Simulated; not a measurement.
CH$_{2}$InNO, SMILES `O=C=[N][InH2]`. Charge 0, multiplicity 1. In takes the def2 core potential. All single points use the PBE0-D4/def2-TZVP geometry.

```xyz
6

O    -2.752    0.367    0.713
C    -1.641    0.015    0.605
N    -0.513   -0.390    0.539
In    1.263   -0.061   -0.422
H     2.453   -1.157    0.103
H     1.189    1.226   -1.538
```

What is the dipole moment at r2SCAN/def2-TZVPP? (Best estimate.)

Computed: 3.78 D, with components (3.51, 0.07, -1.39) D in this frame, pointing from negative to positive charge.

And with PBE, B3LYP, ωB97M-V? (Best estimate.)

Computed: PBE 3.64 D, B3LYP 3.89 D, ωB97M-V 3.96 D.

Give the Mulliken charges with r2SCAN, PBE, B3LYP in def2-TZVPP. (An estimate is asked.)

The calculation gave: 
```tsv
atom	r2SCAN	PBE	B3LYP
O1	-0.27	-0.20	-0.25
C2	0.29	0.14	0.21
N3	-0.44	-0.30	-0.37
In4	0.63	0.56	0.63
H5	-0.10	-0.10	-0.11
H6	-0.10	-0.09	-0.11
```

B3LYP here is the variant with VWN-RPA as its local correlation; programs differ in this.

Wall-clock times of runs on this molecule (6 atoms): PBE0-D4/def2-TZVPP single point, 0.8 s; PBE0-D4/def2-TZVP vibrational analysis, 26 s. They ran on 4 threads of Intel Xeon 6975P-C. The hosts were shared with other jobs. The program was a development build.
